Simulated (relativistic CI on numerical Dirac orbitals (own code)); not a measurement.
Electric-dipole transitions in Cf⁴⁸⁺

Computed by Dirac-Coulomb-Breit CI, KLI orbitals optimised for each configuration, QED by a radiative potential, unscaled Slater integrals (own radial code, finite nucleus).

Configurations in the expansion (outside the closed core [Ar] 3d10): 4s2.4p6.4d10.4f4, 4s2.4p6.4d10.4f3.5s, 4s2.4p5.4d10.4f5, 4s2.4p6.4d10.4f2.5s2, 4s.4p6.4d10.4f5, 4s2.4p6.4d10.4f2.5s.5p, 4s2.4p6.4d10.4f3.5d, 4s2.4p6.4d10.4f2.5p2, 4s2.4p6.4d9.4f3.5s2, 4s2.4p6.4d10.4f3.6s. Levels of other configurations are missing.

```csv
λ vac (Å),Lower,Upper,A (s⁻¹),gf,Branching (%)
22.093,4s2.4p6.4d10.4f4 3F_2 [2],4s2.4p6.4d10.4f3.5s 3F°_2 [186],2.26e+05,8.27e-08,0.1
22.580,4s2.4p6.4d10.4f4 3F_2 [2],4s2.4p6.4d10.4f3.5s 3F°_2 [184],4.07e+05,1.55e-07,0.3
22.622,4s2.4p6.4d10.4f4 5I_4 [1],4s2.4p6.4d10.4f3.5s 1F°_3 [176],4.91e+05,2.64e-07,0.3
22.646,4s2.4p6.4d10.4f4 5I_4 [1],4s2.4p6.4d10.4f3.5s 3F°_4 [175],1.85e+05,1.28e-07,0.1
22.740,4s2.4p6.4d10.4f4 5I_4 [1],4s2.4p6.4d10.4f3.5s 1G°_4 [173],9.14e+04,6.38e-08,0.1
22.793,4s2.4p6.4d10.4f4 5I_4 [1],4s2.4p6.4d10.4f3.5s 3G°_3 [171],3.46e+05,1.88e-07,0.2
22.831,4s2.4p6.4d10.4f4 5I_4 [1],4s2.4p6.4d10.4f3.5s 3F°_4 [170],1.26e+05,8.87e-08,0.1
23.182,4s2.4p6.4d10.4f4 5I_4 [5],4s2.4p6.4d10.4f3.5s 3D°_3 [182],3.99e+05,2.25e-07,0.3
23.251,4s2.4p6.4d10.4f4 3F_2 [2],4s2.4p6.4d10.4f3.5s 3F°_3 [168],4.60e+05,2.61e-07,0.4
23.253,4s2.4p6.4d10.4f4 5I_4 [1],4s2.4p6.4d10.4f3.5s 3D°_3 [154],1.43e+05,8.11e-08,0.1
23.286,4s2.4p6.4d10.4f4 5I_4 [5],4s2.4p6.4d10.4f3.5s 1G°_4 [179],1.39e+05,1.02e-07,0.1
23.292,4s2.4p6.4d10.4f4 5I_4 [1],4s2.4p6.4d10.4f3.5s 3D°_3 [153],6.83e+05,3.89e-07,0.4
23.309,4s2.4p6.4d10.4f4 3F_2 [2],4s2.4p6.4d10.4f3.5s 3D°_1 [167],4.30e+05,1.05e-07,0.4
23.355,4s2.4p6.4d10.4f4 5I_4 [1],4s2.4p6.4d10.4f3.5s 5D°_4 [151],1.92e+05,1.41e-07,0.2
23.415,4s2.4p6.4d10.4f4 5I_4 [1],4s2.4p6.4d10.4f3.5s 3G°_3 [147],3.06e+05,1.76e-07,0.3
23.433,4s2.4p6.4d10.4f4 5I_4 [1],4s2.4p6.4d10.4f3.5s 3F°_4 [146],1.38e+05,1.02e-07,0.2
23.446,4s2.4p6.4d10.4f4 5I_5 [3],4s2.4p6.4d10.4f3.5s 1G°_4 [173],6.78e+05,5.03e-07,0.5
23.479,4s2.4p6.4d10.4f4 5I_4 [1],4s2.4p6.4d10.4f3.5s 5F°_4 [143],9.96e+04,7.41e-08,0.2
23.487,4s2.4p6.4d10.4f4 5I_5 [3],4s2.4p6.4d10.4f3.5s 3G°_5 [172],1.80e+05,1.64e-07,0.2
23.520,4s2.4p6.4d10.4f4 5I_4 [5],4s2.4p6.4d10.4f3.5s 3F°_4 [175],3.07e+05,2.29e-07,0.2
23.542,4s2.4p6.4d10.4f4 5I_5 [3],4s2.4p6.4d10.4f3.5s 3F°_4 [170],3.20e+05,2.40e-07,0.2
23.543,4s2.4p6.4d10.4f4 3F_2 [2],4s2.4p6.4d10.4f3.5s 3D°_3 [154],1.27e+05,7.36e-08,0.1
23.621,4s2.4p6.4d10.4f4 5I_4 [5],4s2.4p6.4d10.4f3.5s 1G°_4 [173],2.08e+06,1.57e-06,1.4
23.622,4s2.4p6.4d10.4f4 3F_2 [2],4s2.4p6.4d10.4f3.5s 3S°_1 [152],8.52e+05,2.14e-07,1.1
23.663,4s2.4p6.4d10.4f4 5I_4 [5],4s2.4p6.4d10.4f3.5s 3G°_5 [172],4.31e+05,3.98e-07,0.4
23.669,4s2.4p6.4d10.4f4 3F_2 [2],4s2.4p6.4d10.4f3.5s 5S°_2 [150],4.35e+05,1.83e-07,1.2
23.678,4s2.4p6.4d10.4f4 5I_4 [5],4s2.4p6.4d10.4f3.5s 3G°_3 [171],2.36e+05,1.39e-07,0.1
23.826,4s2.4p6.4d10.4f4 5I_5 [3],4s2.4p6.4d10.4f3.5s 1I°_6 [164],8.83e+04,9.77e-08,0.1
23.855,4s2.4p6.4d10.4f4 5I_5 [3],4s2.4p6.4d10.4f3.5s 3G°_5 [162],4.62e+05,4.34e-07,0.4
23.867,4s2.4p6.4d10.4f4 5I_4 [1],4s2.4p6.4d10.4f3.5s 3H°_4 [139],1.26e+06,9.66e-07,0.9
23.868,4s2.4p6.4d10.4f4 5I_4 [5],4s2.4p6.4d10.4f3.5s 3F°_3 [168],3.61e+05,2.16e-07,0.3
23.915,4s2.4p6.4d10.4f4 3P_0 [4],4s2.4p6.4d10.4f3.5s 3D°_1 [167],3.00e+05,7.73e-08,0.3
23.921,4s2.4p6.4d10.4f4 5F_1 [6],4s2.4p6.4d10.4f3.5s 3F°_2 [169],2.62e+06,1.12e-06,1.9
23.932,4s2.4p6.4d10.4f4 5I_5 [3],4s2.4p6.4d10.4f3.5s 3H°_4 [157],4.61e+05,3.56e-07,0.4
23.974,4s2.4p6.4d10.4f4 5I_5 [3],4s2.4p6.4d10.4f3.5s 5G°_5 [155],7.15e+05,6.78e-07,0.8
23.993,4s2.4p6.4d10.4f4 5F_1 [6],4s2.4p6.4d10.4f3.5s 3D°_1 [167],4.61e+06,1.19e-06,4.0
24.037,4s2.4p6.4d10.4f4 5I_4 [5],4s2.4p6.4d10.4f3.5s 3G°_5 [162],2.94e+05,2.81e-07,0.3
24.039,4s2.4p6.4d10.4f4 3P_0 [4],4s2.4p6.4d10.4f3.5s 3P°_1 [160],1.35e+06,3.50e-07,1.5
24.099,4s2.4p6.4d10.4f4 5I_5 [3],4s2.4p6.4d10.4f3.5s 5D°_4 [151],3.41e+05,2.67e-07,0.4
24.141,4s2.4p6.4d10.4f4 5I_5 [3],4s2.4p6.4d10.4f3.5s 1H°_5 [149],1.54e+06,1.48e-06,1.8
24.144,4s2.4p6.4d10.4f4 5I_4 [1],4s2.4p6.4d10.4f3.5s 5G°_3 [129],1.54e+06,9.42e-07,1.7
24.172,4s2.4p6.4d10.4f4 5I_4 [1],4s2.4p6.4d10.4f3.5s 5G°_4 [128],4.28e+05,3.37e-07,0.6
24.183,4s2.4p6.4d10.4f4 5I_5 [3],4s2.4p6.4d10.4f3.5s 3F°_4 [146],5.00e+06,3.95e-06,5.9
24.325,4s2.4p6.4d10.4f4 5F_1 [6],4s2.4p6.4d10.4f3.5s 3S°_1 [152],3.35e+06,8.90e-07,4.2
24.457,4s2.4p6.4d10.4f4 3F_2 [2],4s2.4p6.4d10.4f3.5s 5G°_3 [129],1.26e+05,7.88e-08,0.1
```

Terms are leading LS components. Brackets give the number of a level in order of energy, since labels repeat. The list gives strong lines, with weight on those to low levels, without lines whose two gauges differ by over a factor of 2.5, among the lowest 200 of 2929 levels, so that lines to higher ones, which can be the strongest, are missing. Levels whose partners in the same complex of configurations lie outside the list can be far off, and so can their lines. Rates are taken at the computed energies, electric ones in the length gauge.

At this charge energies of transitions that change n are usually good to better than 1 %, and those within a shell (Δn = 0) to a few per cent.

LS names give the leading component of a level, which can be under half, so a name can repeat, a term be missing and a line seem to break the LS rules.

The run behind this took 3.3 s of wall time on one thread (processor not recorded).
